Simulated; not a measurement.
Reactions of `C[CH2][Ga]([CH3])[Cl]`.

Gas-phase electronic energies from the program, PBE0-D4/def2-TZVP geometries. CCSD(T)/CBS adds triple-zeta CCSD(T) − MP2 to the extrapolated MP2 energy (def2 sets, frozen cores). This one scheme is used for every species. Triplets are unrestricted, without spin–orbit coupling. def2 core potentials past Kr. For Ga, I outer-core shells are correlated without core-valence functions, which leaves a few kJ/mol of doubt a bond. Scalar relativity is left out up to krypton. Each species was taken in one conformer, which may not be the lowest.

Task: Order these by ΔE at CCSD(T)/CBS, lowest first. (Estimate.)
A. `C[CH2][Ga]([CH3])[Cl]` + H₂ → `[CH3][GaH][Cl]` + `CC`
B. `C[CH2][Ga]([CH3])[Cl]` + HI → `[CH3][Ga]([Cl])[I]` + `CC`
C. `C[CH2][Ga]([CH3])[Cl]` + `ClCI` → `[CH3][Ga]([Cl])[Cl]` + `CCCI`
D. `C[CH2][Ga]([CH3])[Cl]` + CH₃OH → `CCOC` + `[CH3][GaH][Cl]`
E. `C[CH2][Ga]([CH3])[Cl]` → `[CH2]` (triplet) + `C[CH2][GaH][Cl]`
F. `C[CH2][Ga]([CH3])[Cl]` → `[CH3][GaH][Cl]` + `C=C`
G. `C[CH2][Ga]([CH3])[Cl]` + H₂ → `C[CH2][GaH][CH3]` + HCl

Result: C (-43.3 kcal/mol), B (-35.7 kcal/mol), A (-6.6 kcal/mol), D (+13.9 kcal/mol), G (+30.6 kcal/mol), F (+33.0 kcal/mol), E (+114.6 kcal/mol).

Largest T1 diagnostic: 0.011, for `[CH2]` (triplet).

Wall-clock times of runs on species here: PBE0-D4/def2-TZVP vibrational analysis (15 runs), 0.15 s to 5.2 min each. They ran on 2 to 4 threads of AMD EPYC 7R13 or Arm Neoverse V1 (where recorded), plus one NVIDIA H100 GPU for one of the runs. Some shared hosts and GPUs; development build.
